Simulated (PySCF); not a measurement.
Exercise with solution: chemical shift, span and skew from a shielding tensor

Ga2(mu-F)2(Cl)4 (Cl₄F₂Ga₂), SMILES [F][Ga]([Cl])[Cl].[F][Ga]([Cl])[Cl] (of the two monomers; the molecule is their bridged dimer), neutral, multiplicity 1. Atoms are numbered in the order given.

```xyz
8

Ga     0.0000     0.0000     1.4851
Ga     0.0000     0.0000    -1.4851
F      1.2251     0.0000     0.0000
Cl     0.0000    -1.9047     2.4212
Cl     0.0000     1.9047     2.4212
F     -1.2251     0.0000     0.0000
Cl     0.0000    -1.9047    -2.4212
Cl     0.0000     1.9047    -2.4212
```

The structure is a stationary point at TPSSh-D3(BJ)/def2-SVP. The isomer is the one that the SMILES or the coordinates give; other isomers of the formula were not compared.

GIAO shieldings from HF/pcSseg-1 (PySCF), non-relativistic, no solvent. The symmetric part of the tensor of F3 has the principal values 317.3, 395.0, 402.6 ppm. The same nucleus in CFCl3 has σ = 238.5 ppm at this level (PySCF, at its B3LYP-D3(BJ)/def2-TZVP geometry). Without spin–orbit terms, shifts of atoms bonded to Cl or Br come out too high.

**Question.** Work out the isotropic shielding, the ¹⁹F shift against CFCl3, the span and the skew.

**Answer.** 
σ(iso) = (σ11 + σ22 + σ33)/3 = 371.6 ppm. δ = σ(ref) − σ(iso) = 238.5 − (371.6) = -133.1 ppm.
Span Ω = σ33 − σ11 = 85.3 ppm. Skew κ = 3(σ(iso) − σ22)/Ω = -0.82. Tumbling in solution averages the tensor to δ; in a static solid the shielding alone would spread this spin-1/2 line over Ω.
